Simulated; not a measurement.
The francium ion Fr21+, 66 electrons, occupied as [Kr] 4d10 4f14 5s2 5p4. Calculated with a radial shooting solver on a logarithmic mesh with Libxc functionals: scalar-relativistic Kohn-Sham, revPBE, spin-polarised, spherical densities, point nucleus; open shells are filled with parallel spins first (spin-orbit coupling, left out, can overturn this in heavy ions).

Unscreened Slater integrals over Kohn-Sham orbitals (hartree). They are taken over the spin-up orbitals. Empty in this configuration: 5d.

integral     value
F0(5p,5p)   1.1699
F2(5p,5p)  0.63476
F0(5p,5s)   1.2172
G1(5p,5s)  0.81949
F0(5p,4f)   1.4250
F2(5p,4f)  0.47017
G2(5p,4f)  0.15260
G4(5p,4f)  0.14000
F0(5p,5d)   1.1113
F2(5p,5d)  0.59088
G1(5p,5d)  0.74106
G3(5p,5d)  0.47323
F0(5s,5s)   1.2741
F0(5s,4f)   1.5255
G3(5s,4f)  0.18649
F0(5s,5d)   1.1492
G2(5s,5d)  0.54079
F0(4f,4f)   2.3464
F2(4f,4f)   1.2061
F4(4f,4f)  0.77768
F6(4f,4f)  0.56592
F0(4f,5d)   1.3221
F2(4f,5d)  0.39952
F4(4f,5d)  0.20348
G1(4f,5d)  0.12071
G3(4f,5d)  0.12765
G5(4f,5d)  0.10708
F0(5d,5d)   1.0631
F2(5d,5d)  0.56818
F4(5d,5d)  0.39332

Derived for the open shells (J is the average intra-shell exchange parameter used in DFT+U). 5p: J = F2/5 = 0.1270 hartree.

Run time: the run behind this took 0.25 s (wall time) on one thread (processor not recorded).
